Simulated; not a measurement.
Two isomers of C3H9AlSi: A = `C[Si]1([AlH2])CC1`, B = `C=[CH][AlH][CH2][SiH3]`.

Isolated molecules relaxed with PBE0-D4/def2-TZVP; ΔE leaves out vibrations. CBS: MP2 limit from def2 TZ/QZ plus the TZ coupled-cluster correction, frozen cores. Functionals use def2-TZVPP. B3LYP here is the variant with VWN-RPA as its local correlation; programs differ in this. Each species was taken in one conformer, which may not be the lowest.

Task: Which is lower in electronic energy at CCSD(T)/CBS, and by how much? (An estimate is asked.)

Result: Computed: B, by 39.3 kJ/mol.

Task: Give E(B) − E(A) in kJ/mol with MP2/def2-TZVPP, B3LYP, B3LYP-D4, PBE-D4, r2SCAN-D4, CCSD(T)/def2-TZVPP, PBE0-D4. (An estimate is asked.)

Result: The calculation gave: MP2/def2-TZVPP -32.4, B3LYP -42.4, B3LYP-D4 -42.7, PBE-D4 -6.5, r2SCAN-D4 -20.6, CCSD(T)/def2-TZVPP -39.1, PBE0-D4 -10.3. None reverses the order clearly.

Largest T1 diagnostic: 0.012.

In def2-TZVPP, CCSD(T) changes the Hartree–Fock value by +38.0 kJ/mol (the triples alone add +4.0 kJ/mol) and MP2 changes it by +44.7 kJ/mol. From PBE to PBE0 (25 % exact exchange), in def2-TZVPP and without D4, E(B) − E(A) moves by −3.8 kJ/mol.

Wall-clock times of runs on species here (14 atoms): PBE-D4/def2-TZVPP single point (2 runs), 2.9 to 3.8 s each; CCSD(T)/def2-TZVPP single point (2 runs), 10 to 16 min each. They ran on 4 threads of Arm Neoverse V1 or Arm Neoverse V2. The hosts were shared, and the program was a development build.
